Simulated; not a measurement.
Species: C IV. Configuration: [He] 2s0.5 3d0.5 (fractional occupations, a model configuration). All-electron calculation, Dirac Kohn-Sham, PBE, spin-unpolarised, spherical densities, finite nucleus; open shells fill j = l - 1/2 first; Fermi nuclear charge, rms radius 2.4702 fm. Program: a radial shooting solver on a logarithmic mesh with Libxc functionals.

Normalised radial functions P(r) = r R(r) (large component), r in bohr:

r,1s1/2,2p1/2,3d3/2
0.009362,0.2468,0.0009,0.0000
0.01171,0.3044,0.0014,0.0000
0.01454,0.3714,0.0021,0.0000
0.01819,0.4544,0.0032,0.0000
0.02275,0.5530,0.0050,0.0000
0.02846,0.6684,0.0076,0.0000
0.03561,0.8010,0.0116,0.0001
0.0442,0.9442,0.0174,0.0001
0.05529,1.1054,0.0264,0.0002
0.06917,1.2731,0.0397,0.0004
0.08654,1.4369,0.0590,0.0007
0.1074,1.5770,0.0856,0.0013
0.1344,1.6850,0.1243,0.0025
0.1681,1.7334,0.1775,0.0046
0.2103,1.7020,0.2483,0.0084
0.2631,1.5777,0.3390,0.0152
0.3266,1.3717,0.4451,0.0262
0.4086,1.0896,0.5702,0.0452
0.5111,0.7780,0.6998,0.0759
0.6395,0.4869,0.8147,0.1235
0.7936,0.2650,0.8862,0.1900
0.9929,0.1157,0.8964,0.2837
1.242,0.0393,0.8213,0.3977
1.554,0.0097,0.6628,0.5147
1.944,0.0016,0.4573,0.6049
2.413,0.0002,0.2665,0.6325
3.019,0.0000,0.1203,0.5725
3.777,0.0000,0.0402,0.4303
4.725,0.0000,0.0092,0.2571
5.864,0.0000,0.0014,0.1186
7.337,0.0000,0.0001,0.0370
9.179,0.0000,0.0000,0.0074

1s1/2: eigenvalue -338.87 eV, 0 radial nodes, <r> = 0.269 bohr, 90 % of the charge inside 0.482 bohr. 2p1/2 (empty): eigenvalue -51.460 eV, 0 radial nodes, <r> = 1.17 bohr, 90 % of the charge inside 1.89 bohr. 3d3/2: eigenvalue -18.916 eV, 0 radial nodes, <r> = 2.75 bohr, 90 % of the charge inside 4.17 bohr.

The calculation behind this took 0.06 s on one thread of Arm Neoverse N1. The host was shared with other jobs.
